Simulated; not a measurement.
Values are calculated unless marked as measured or tabulated.
Cn, configuration [Rn] 5f14 6d10 7s2 (a chosen configuration; the ground configuration is not known). Code: a radial shooting solver on a logarithmic mesh with Libxc functionals. Model: scalar-relativistic Kohn-Sham, exchange-only B88, spin-polarised, spherical densities, point nucleus.

Local quantities along the radius. ELF = 1/(1 + alpha^2) is the electron localisation function; alpha = (tau - tau_W)/tau_unif compares the Pauli kinetic energy density with that of the uniform gas (summed over spins). tau is taken from the large components.

```
   r/bohr * ELF (the largest magnitude, 0.999, reaches the edge; | marks zero)
 0.001328 |                                                      *
 0.001558 |                                                      *
 0.001814 |                                                      *
 0.002112 |                                                      *
 0.002478 |                                                      *
 0.002885 |                                                      *
 0.003386 |                                                      *
 0.003941 |                                                     *
 0.004625 |                                                     *
 0.005385 |                                                   *
 0.006319 |                                                 *
 0.007356 |                                           *
 0.008564 |                                   *
  0.01005 |                          *
   0.0117 |                   *
  0.01373 |                 *
  0.01598 |                    *
  0.01876 |                          *
  0.02184 |                                  *
  0.02562 |                                       *
  0.02983 |                                         *
  0.03473 |                                      *
  0.04075 |                               *
  0.04744 |                      *
  0.05568 |                  *
  0.06481 |                      *
  0.07606 |                               *
  0.08855 |                                     *
   0.1039 |                                    *
    0.121 |                           *
   0.1408 |                   *
   0.1653 |                    *
   0.1924 |                               *
   0.2258 |                                     *
   0.2628 |                                   *
   0.3084 |                        *
   0.3591 |               *
   0.4214 |                      *
   0.4906 |                                 *
   0.5711 |                                  *
   0.6702 |                              *
   0.7802 |                        *
   0.9156 |                       *
    1.066 |                          *
    1.251 |                             *
    1.456 |                             *
    1.709 |                            *
    1.989 |                          *
    2.316 |                         *
    2.718 |                      *
    3.164 |                 *
    3.713 |          *
    4.322 |     *
    5.072 | *
    5.905 *
    6.929 *
    8.067 *
```

On this mesh the ELF has minima near r = 0.014, 0.056, 0.14, 0.36, 0.92 bohr, which separate the shells, and maxima near 0.030 (0.76), 0.089 (0.68), 0.23 (0.70), 0.57 (0.64), 1.5 (0.55).

Self-consistent cycle (total energy in hartree, residual of the potential): 1: -47065.31639, 2e+01; 2: -47069.79361, 1e+01; 3: -47066.78672, 2e+00; 4: -47065.64209, 2e-01; 5: -47065.67259, 2e-02; 6: -47065.67828, 1e-02; 7: -47065.67830, 1e-02; 8: -47065.67822, 9e-04; 9: -47065.67823, 2e-04; 10: -47065.67823, 1e-05; 11: -47065.67823, 9e-06; 12: -47065.67823, 3e-07; 13: -47065.67823, 2e-08; 14: -47065.67823, 1e-09.

Cost: the calculation behind this took 0.42 s of wall time on one thread (processor not recorded).
